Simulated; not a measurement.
Reactions of C$_{2}$H$_{5}$NO, SMILES `CN=CO`.

Computed with an electronic-structure code on PBE0-D4/def2-TZVP structures; ΔE is electronic, products minus reactants. CBS: MP2 limit from def2 TZ/QZ plus the TZ coupled-cluster correction, frozen cores. This one scheme is used for every species. Double bonds are as drawn, so ΔE can hold a change between cis and trans. For Se outer-core shells are correlated without core-valence functions, which leaves a few kJ/mol of doubt a bond. Scalar relativity is left out up to krypton. One conformer a species, not always the lowest.

```csv
reaction,MP2/CBS(def2) (kcal/mol),CCSD(T)/CBS(def2) (kcal/mol)
`C/N=C/O` + `[NH2][AlH][NH2]` → `C[NH][AlH][NH2]` + `N=CO`,5.3,4.8
`C/N=C/O` + `C[SeH]` → `C/N=C\[Se]C` + H₂O,-3.7,-1.5
`C/N=C/O` + CH₃NH₂ → `C/N=C/NC` + H₂O,-7.8,-6.2
`C/N=C/O` + `C#C[SiH](O)F` → `C#C[SiH](F)OC` + `N=CO`,8.1,7.1
```

Largest T1 diagnostic: 0.014, for `N=CO`.

Wall-clock times of runs on species here: PBE0-D4/def2-TZVP vibrational analysis (10 runs), 0.8 s to 3.6 min each. They ran on 2 to 4 threads of various Arm Neoverse and Intel Xeon processors (where recorded). Some shared hosts; development build.
